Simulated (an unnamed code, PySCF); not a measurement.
Species: H2F2, charge 0, multiplicity 1. 
Geometry from a B3LYP-D3(BJ)/def2-TZVP (unnamed code) optimisation:
```xyz
4

F      0.0522    -0.1126    -1.4136
H     -0.0002    -0.2197    -0.4895
F     -0.0549     0.0342     1.2965
H      0.0239     0.9251     1.5435
```

Quantity: atomisation energy (electronic, to ground-state atoms); the coupled-cluster value holds the core correlation from cc-pwCVTZ, in kcal/mol. Correlated levels leave the core frozen unless marked. UHF or UKS for open shells. No spin-orbit coupling. No relativistic terms. Basis-set limits of correlation are two-point, X^-3; Hartree-Fock from the larger set.

Level to compare with: CCSD(T)/CBS(aug-cc-pVTZ,aug-cc-pVQZ) plus the core term (unnamed code), 289.0 kcal/mol. It is a level with limits of its own, and the differences hold the functionals' basis error too.

Rank these functionals by how close they come to CCSD(T)/CBS(aug-cc-pVTZ,aug-cc-pVQZ), closest first: BP86/def2-TZVPD (PySCF); TPSS/def2-TZVPD (PySCF); TPSSh/def2-TZVPD (PySCF).

BP86/def2-TZVPD (GGA, 291.9 kcal/mol, difference 2.9), TPSS/def2-TZVPD (meta-GGA, 281.0 kcal/mol, difference -8.0), TPSSh/def2-TZVPD (hybrid meta-GGA, 278.0 kcal/mol, difference -11.0)
